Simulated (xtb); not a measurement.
Species: C$_{8}$H$_{6}$O, SMILES `c1ccc2occc2c1` (charge 0, multiplicity 1).

Give a relaxed geometry from GFN2-xTB (xtb).

the end point of this relaxation (outside a Z-matrix the atoms follow the SMILES, hydrogens last).
Cartesian coordinates (Å) in one orientation:
```xyz
15

C     -1.930    -0.617     0.046
C     -1.947     0.778    -0.011
C     -0.779     1.513    -0.053
C      0.412     0.804    -0.037
O      1.671     1.301    -0.071
C      2.503     0.233    -0.036
C      1.836    -0.942     0.019
C      0.447    -0.604     0.020
C     -0.746    -1.322     0.062
H     -2.868    -1.150     0.078
H     -2.896     1.292    -0.022
H     -0.784     2.590    -0.097
H      3.554     0.450    -0.057
H      2.262    -1.924     0.054
H     -0.736    -2.401     0.106
```
